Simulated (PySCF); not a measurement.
Here is a job for PySCF on the aminoborane CB(C)N(C)[SiH3], with one Si–H bond (Si1–H9) stretched to 1.8 times its starting length and the other atoms left in place.
```python
from pyscf import gto, scf, mcscf, mrpt
import numpy

mol = gto.Mole()
mol.atom = '''
    Si   -1.447294   -0.156358   -1.142993
    N    -0.416949    0.036647    0.257566
    C    -1.051988    0.191544    1.559356
    B     0.992813    0.039517    0.190089
    C     1.719897   -0.104355   -1.213643
    C     1.860335    0.167408    1.516007
    H    -1.394151    1.050552   -1.976223
    H    -2.809162   -0.343668   -0.635309
    H    -0.712909   -2.286892   -2.507992
    H    -0.712217    1.109058    2.042655
    H    -2.134570    0.237957    1.463426
    H    -0.801668   -0.647293    2.212468
    H     2.736535    0.282960   -1.197251
    H     1.189621    0.393909   -2.022117
    H     1.790985   -1.156361   -1.489109
    H     1.583084   -0.579312    2.259234
    H     1.711429    1.137528    1.990440
    H     2.926649    0.061974    1.331287
'''
mol.basis = 'sto-3g'
mol.charge = 0
mol.spin = 0
mol.verbose = 4
mol.build()

mf = scf.RHF(mol)
mf.kernel()
mc = mcscf.CASSCF(mf, 4, 2)
mc.fix_spin_(ss=0.0)
mc.kernel()
occ = numpy.linalg.eigvalsh(mc.fcisolver.make_rdm1(mc.ci, mc.ncas, mc.nelecas))[::-1]
ss = mc.fcisolver.spin_square(mc.ci, mc.ncas, mc.nelecas)[0]
print('natural occupations', occ.round(4), ' <S^2>', round(ss, 4))
e2 = mrpt.NEVPT(mc).kernel()
print('E(NEVPT2) = %.10f' % (mc.e_tot + e2))
```

**Question.** What SCF-reference dipole moment does CASSCF(2,4)+NEVPT2/STO-3G (PySCF) give?

**Answer.** 2.00 D

**Question.** Estimate the natural occupations of the active orbitals that CASSCF(2,4)+NEVPT2/STO-3G returns for this input.

**Answer.** 1.57, 0.43, 0.00, 0.00

**Question.** Estimate the SCF-reference Mulliken (on the basis functions themselves) charges in atom order that CASSCF(2,4)+NEVPT2/STO-3G returns for this input.

**Answer.** Si1 0.79, N2 -0.53, C3 -0.08, B4 0.42, C5 -0.31, C6 -0.30, H7 -0.14, H8 -0.15, H9 -0.18, H10 0.07, H11 0.06, H12 0.06, H13 0.05, H14 0.04, H15 0.06, H16 0.05, H17 0.05, H18 0.05

**Question.** Give the NEVPT2 correction at the level CASSCF(2,4)+NEVPT2/STO-3G.

**Answer.** -0.2798 Eh

**Question.** Give the nuclear repulsion energy at the level CASSCF(2,4)+NEVPT2/STO-3G.

**Answer.** 292.9783 Eh

**Question.** Predict the SCF-reference HOMO-LUMO gap from CASSCF(2,4)+NEVPT2/STO-3G.

**Answer.** 9.73 eV
